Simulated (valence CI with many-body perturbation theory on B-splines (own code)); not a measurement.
# E1 transitions of Rg¹⁰⁵⁺

Computed by relativistic CI+MBPT: four valence electrons over a frozen Dirac-Fock core [He], radial functions for each j: 11 s, 11 p, 10 d, 8 f, 5 g, 2 h, with the one-electron correlation potential Σ1 (screened to all orders), the two-electron term Σ2, the three-electron term Σ3, Breit, model QED; selected single and double excitations, second order for the rest, scaled by the run's own slope (own B-spline code, finite nucleus).

The last digits are not significant, and no measured levels were compared; by estimate large intervals hold to a few tenths of a per cent, small ones and those within an open d or f shell to about a per cent. Among the levels kept, up to 1600 cm⁻¹ of a level comes from second order outside the variational space, and about a tenth of that is noise between levels of different J, which matters for small intervals. The start configuration was taken from a lighter ion of the sequence.

Lines 201 to 250 of 591 in falling wavelength, among levels below 43411 eV, chosen from the strongest by gf and those to the six lowest levels. Wavelengths and rates use the calculated energies. Electric multipoles are in the length gauge, E1 and E2 with the static RPA response of the core. Weak lines are less certain than strong ones. Lines between different terms over intervals too small for the method are left out, as are lines whose strength nearly cancels. The highest levels of a list are the least certain.

Levels are named by their leading jj configuration (3d3/2^4 stands for four electrons in 3d with j = 3/2), which in mixed levels can hold well under half, so a name can repeat and another be missing. Letters in brackets count levels of one name in rising energy.

```csv
λ vac (nm),Upper,Lower,A (s⁻¹),S (a.u.)
0.8031,(2p1/2^2 2p3/2 3p1/2) J=2,(2s 2p1/2^2 4p1/2) J=1,5.61e+10,7.16e-05
0.4322,(2s^2 2p1/2 3d3/2) J=1,(2s 2p1/2^2 3s) J=0,1.44e+12,1.72e-04
0.3857,(2s^2 2p1/2 3d3/2) J=1,(2s^2 2p1/2 3p1/2) J=0,5.66e+13,4.81e-03
0.3788,(2s 2p1/2^2 3p3/2) J=1,(2s 2p1/2^2 3s) J=0,8.28e+13,6.66e-03
0.3778,(2s 2p1/2^2 3d3/2) J=1,(2s 2p1/2^2 3p1/2) J=0,6.27e+13,5.01e-03
0.3767,(2s 2p1/2^2 3d3/2) J=1,(2s 2p1/2^2 3p1/2) J=1,3.20e+13,2.53e-03
0.3766,(2s 2p1/2^2 3d3/2) J=2,(2s 2p1/2^2 3p1/2) J=1,9.40e+13,1.24e-02
0.3748,(2s^2 2p1/2 3d3/2) J=2,(2s^2 2p1/2 3p1/2) J=1,9.51e+13,1.24e-02
0.3718,(2s^2 2p1/2 3d3/2) J=1,(2s^2 2p1/2 3p1/2) J=1,3.33e+13,2.53e-03
0.3710,(2s^2 2p1/2 3p3/2) J=2,(2s^2 2p1/2 3s) J=1,1.35e+14,1.70e-02
0.3706,(2s 2p1/2^2 3p3/2) J=2,(2s 2p1/2^2 3s) J=1,1.36e+14,1.70e-02
0.3706,(2s^2 2p1/2 3p3/2) J=1,(2s^2 2p1/2 3s) J=1,4.58e+13,3.45e-03
0.3705,(2s^2 2p1/2 3p3/2) J=1,(2s^2 2p1/2 3s) J=0,9.10e+13,6.85e-03
0.3688,(2s 2p1/2^2 3p3/2) J=1,(2s 2p1/2^2 3s) J=1,4.66e+13,3.46e-03
0.3451,(2s^2 2p1/2 3d5/2) J=2,(2s 2p1/2^2 3s) J=1,4.62e+11,4.69e-05
0.3426,(2s 2p1/2^2 3p3/2) J=1,(2s^2 2p1/2 3p1/2) J=0,3.91e+12,2.33e-04
0.1953,(2s 2p1/2^2 4s) J=1,(2s^2 2p1/2 3d5/2) J=2,1.34e+12,1.48e-05
0.1901,(2s^2 2p1/2 4p1/2) J=1,(2s^2 2p1/2 3d3/2) J=1,3.63e+13,3.70e-04
0.1895,(2s 2p1/2^2 4p1/2) J=0,(2s 2p1/2^2 3d3/2) J=1,2.13e+14,7.15e-04
0.1894,(2s 2p1/2^2 4p1/2) J=1,(2s 2p1/2^2 3d3/2) J=2,1.76e+14,1.77e-03
0.1894,(2s 2p1/2^2 4p1/2) J=1,(2s 2p1/2^2 3d3/2) J=1,3.57e+13,3.59e-04
0.1893,(2s^2 2p1/2 4p1/2) J=1,(2s^2 2p1/2 3d3/2) J=2,1.77e+14,1.78e-03
0.1891,(2s^2 2p1/2 4p1/2) J=0,(2s^2 2p1/2 3d3/2) J=1,2.07e+14,6.92e-04
0.1885,(2s 2p1/2^2 4s) J=1,(2s 2p1/2^2 3p3/2) J=1,9.19e+13,9.11e-04
0.1880,(2s 2p1/2^2 4s) J=1,(2s 2p1/2^2 3p3/2) J=2,4.60e+14,4.52e-03
0.1880,(2s^2 2p1/2 4s) J=0,(2s^2 2p1/2 3p3/2) J=1,5.55e+14,1.82e-03
0.1879,(2s^2 2p1/2 4s) J=1,(2s^2 2p1/2 3p3/2) J=1,9.22e+13,9.05e-04
0.1878,(2s 2p1/2^2 4s) J=0,(2s 2p1/2^2 3p3/2) J=1,5.52e+14,1.80e-03
0.1878,(2s^2 2p1/2 4s) J=1,(2s^2 2p1/2 3p3/2) J=2,4.64e+14,4.55e-03
0.1740,(2s 2p1/2 2p3/2 3s) J=1 [a],(2s^2 2p1/2 3d5/2) J=2,7.16e+12,5.59e-05
0.1733,(2s 2p1/2 2p3/2 3s) J=2 [b],(2s^2 2p1/2 3d5/2) J=3,1.25e+13,1.60e-04
0.1725,(2s 2p1/2^2 4p3/2) J=1,(2s 2p1/2^2 3d5/2) J=2,7.18e+13,5.46e-04
0.1724,(2s 2p1/2^2 4p3/2) J=2,(2s 2p1/2^2 3d5/2) J=2,4.90e+12,6.20e-05
0.1719,(2s^2 2p1/2 4p3/2) J=1,(2s^2 2p1/2 3d5/2) J=2,6.89e+13,5.18e-04
0.1719,(2s 2p1/2^2 4p3/2) J=2,(2s 2p1/2^2 3d5/2) J=3,6.88e+13,8.62e-04
0.1718,(2s^2 2p1/2 4p3/2) J=2,(2s^2 2p1/2 3d5/2) J=2,4.08e+12,5.11e-05
0.1718,(2s^2 2p1/2 4p3/2) J=2,(2s^2 2p1/2 3d5/2) J=3,5.78e+13,7.23e-04
0.1696,(2p1/2^2 2p3/2 3s) J=1,(2s 2p1/2^2 3d5/2) J=2,3.11e+12,2.25e-05
0.1648,(2s 2p1/2^2 4f5/2) J=3,(2s 2p1/2^2 3d5/2) J=2,8.85e+12,1.37e-04
0.1648,(2s 2p1/2^2 4f5/2) J=2,(2s 2p1/2^2 3d5/2) J=2,9.92e+13,1.10e-03
0.1643,(2s^2 2p1/2 4f5/2) J=3,(2s^2 2p1/2 3d5/2) J=2,5.12e+12,7.84e-05
0.1643,(2s^2 2p1/2 4f5/2) J=3,(2s^2 2p1/2 3d5/2) J=3,1.06e+14,1.63e-03
0.1643,(2s^2 2p1/2 4f5/2) J=2,(2s^2 2p1/2 3d5/2) J=2,1.04e+14,1.14e-03
0.1643,(2s^2 2p1/2 4f5/2) J=2,(2s^2 2p1/2 3d5/2) J=3,7.45e+12,8.16e-05
0.1643,(2s 2p1/2^2 4f5/2) J=3,(2s 2p1/2^2 3d5/2) J=3,1.07e+14,1.65e-03
0.1642,(2s 2p1/2^2 4f5/2) J=2,(2s 2p1/2^2 3d5/2) J=3,7.61e+12,8.32e-05
0.1621,(2s 2p1/2^2 4f7/2) J=3,(2s 2p1/2^2 3d5/2) J=2,1.64e+15,2.42e-02
0.1616,(2s^2 2p1/2 4f7/2) J=4,(2s^2 2p1/2 3d5/2) J=3,1.72e+15,3.22e-02
0.1616,(2s^2 2p1/2 4f7/2) J=3,(2s^2 2p1/2 3d5/2) J=2,1.63e+15,2.38e-02
0.1616,(2s^2 2p1/2 4f7/2) J=3,(2s^2 2p1/2 3d5/2) J=3,8.28e+13,1.21e-03
```

The run behind this needed 1.9 min of wall time on one thread of Arm Neoverse V1. The host was shared with other jobs.
